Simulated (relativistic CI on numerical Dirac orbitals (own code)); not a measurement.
# Inner-shell lines of Ac82+

Computed by Dirac-Coulomb-Breit CI, separate exchange-only KLI orbitals for each configuration, QED by a radiative potential, unscaled Slater integrals (own radial code, finite nucleus).

Configurations in the expansion: 1s²2s²2p³, 1s2s²2p⁴, 1s2s²2p³3p, 1s²2s2p⁴, 1s2s2p⁵, 1s2s2p⁴3p. Levels of other configurations are missing.

The table holds the strongest lines. The upper levels have an inner-shell vacancy. Auger decay, open to those above the ionisation limit, is not computed, and radiative decays to configurations outside the model are missing too. Absolute energies can be off by a few tenths of a per cent, so close lines can change order. LS names give the leading component, which can be well under half, for lower levels too. Brackets number the levels in order of energy.

| λ (Å) | Upper | Lower | A (s⁻¹) | gA (s⁻¹) |
| --- | --- | --- | --- | --- |
| 0.140425 | 1s2s2p⁵ ⁴P°5/2 [21] | 1s²2s2p⁴ ²D5/2 [10] | 1.72e+16 | 1.03e+17 |
| 0.140389 | 1s2s²2p⁴ ⁴P5/2 [14] | 1s²2s²2p³ ²D°5/2 [3] | 1.78e+16 | 1.07e+17 |
| 0.140356 | 1s2s2p⁵ ⁴P°5/2 [21] | 1s²2s2p⁴ ⁴P3/2 [9] | 2.01e+16 | 1.21e+17 |
| 0.140354 | 1s2s²2p⁴ ⁴P5/2 [14] | 1s²2s²2p³ ⁴S°3/2 [2] | 2.06e+16 | 1.24e+17 |
| 0.140328 | 1s2s²2p⁴ ²S1/2 [16] | 1s²2s²2p³ ²P°1/2 [4] | 3.89e+16 | 7.78e+16 |
| 0.140275 | 1s2s²2p⁴ ²D5/2 [17] | 1s²2s²2p³ ²P°3/2 [8] | 2.58e+16 | 1.55e+17 |
| 0.140271 | 1s2s²2p⁴ ²P3/2 [15] | 1s²2s²2p³ ²D°5/2 [3] | 3.17e+16 | 1.27e+17 |
| 0.140269 | 1s2s2p⁵ ⁴P°3/2 [26] | 1s²2s2p⁴ ⁴P1/2 [13] | 2.55e+16 | 1.02e+17 |
| 0.135227 | 1s2s²2p⁴ ⁴P5/2 [14] | 1s²2s²2p³ ²P°3/2 [1] | 1.09e+16 | 6.56e+16 |
| 0.135222 | 1s2s2p⁵ ²P°3/2 [22] | 1s²2s2p⁴ ²S1/2 [6] | 1.65e+16 | 6.59e+16 |
| 0.135168 | 1s2s2p⁵ ⁴P°5/2 [21] | 1s²2s2p⁴ ⁴P5/2 [5] | 3.08e+16 | 1.85e+17 |
| 0.135123 | 1s2s2p⁵ ²P°1/2 [23] | 1s²2s2p⁴ ²P3/2 [7] | 5.50e+16 | 1.10e+17 |
| 0.135121 | 1s2s2p⁵ ²P°1/2 [23] | 1s²2s2p⁴ ²S1/2 [6] | 2.11e+16 | 4.22e+16 |
| 0.135118 | 1s2s²2p⁴ ²P3/2 [15] | 1s²2s²2p³ ²P°3/2 [1] | 6.40e+16 | 2.56e+17 |
| 0.135066 | 1s2s²2p⁴ ²P1/2 [19] | 1s²2s²2p³ ²P°1/2 [4] | 2.17e+16 | 4.34e+16 |
| 0.13506 | 1s2s²2p⁴ ²S1/2 [16] | 1s²2s²2p³ ²P°3/2 [1] | 3.23e+16 | 6.46e+16 |
| 0.135017 | 1s2s²2p⁴ ²D5/2 [17] | 1s²2s²2p³ ²D°5/2 [3] | 3.05e+16 | 1.83e+17 |
| 0.135016 | 1s2s2p⁵ ²P°3/2 [22] | 1s²2s2p⁴ ⁴P5/2 [5] | 4.67e+16 | 1.87e+17 |
| 0.135 | 1s2s²2p⁴ ⁴P3/2 [18] | 1s²2s²2p³ ²D°5/2 [3] | 2.63e+16 | 1.05e+17 |
| 0.134968 | 1s2s²2p⁴ ⁴P3/2 [18] | 1s²2s²2p³ ⁴S°3/2 [2] | 1.21e+16 | 4.85e+16 |
| 0.134963 | 1s2s2p⁵ ⁴P°3/2 [26] | 1s²2s2p⁴ ²D5/2 [10] | 4.86e+16 | 1.94e+17 |
| 0.13495 | 1s2s²2p⁴ ²D3/2 [20] | 1s²2s²2p³ ²P°1/2 [4] | 1.58e+16 | 6.32e+16 |
| 0.13494 | 1s2s2p⁵ ²P°3/2 [24] | 1s²2s2p⁴ ²P3/2 [7] | 3.10e+16 | 1.24e+17 |
| 0.134923 | 1s2s²2p⁴ ²P1/2 [19] | 1s²2s²2p³ ⁴S°3/2 [2] | 5.33e+16 | 1.07e+17 |
| 0.134868 | 1s2s2p⁵ ⁴P°1/2 [27] | 1s²2s2p⁴ ⁴P3/2 [9] | 5.54e+16 | 1.11e+17 |
| 0.13484 | 1s2s²2p⁴ ²D3/2 [20] | 1s²2s²2p³ ²D°5/2 [3] | 2.53e+16 | 1.01e+17 |
| 0.134807 | 1s2s²2p⁴ ²D3/2 [20] | 1s²2s²2p³ ⁴S°3/2 [2] | 2.26e+16 | 9.02e+16 |
| 0.134773 | 1s2s²2p⁴ ⁴P1/2 [25] | 1s²2s²2p³ ²P°3/2 [8] | 6.50e+16 | 1.30e+17 |
| 0.118599 | 1s2s2p⁴3p ⁴D°7/2 [51] | 1s²2s2p⁴ ⁴P5/2 [5] | 5.28e+15 | 4.23e+16 |
| 0.118408 | 1s2s²2p³3p ²F7/2 [40] | 1s²2s²2p³ ²D°5/2 [3] | 5.45e+15 | 4.36e+16 |
| 0.117399 | 1s2s2p⁴3p ⁴P°5/2 [84] | 1s²2s2p⁴ ⁴P5/2 [5] | 9.13e+15 | 5.48e+16 |
| 0.117356 | 1s2s²2p³3p ⁴P5/2 [35] | 1s²2s²2p³ ²P°3/2 [1] | 6.78e+15 | 4.07e+16 |
| 0.117192 | 1s2s²2p³3p ²P3/2 [68] | 1s²2s²2p³ ⁴S°3/2 [2] | 9.14e+15 | 3.66e+16 |
| 0.117179 | 1s2s²2p³3p ⁴P5/2 [69] | 1s²2s²2p³ ⁴S°3/2 [2] | 9.00e+15 | 5.40e+16 |
| 0.117112 | 1s2s²2p³3p ²F7/2 [76] | 1s²2s²2p³ ²D°5/2 [3] | 7.47e+15 | 5.98e+16 |

Time and hardware: the calculation behind this took 0.32 s of wall time on one thread (processor not recorded).
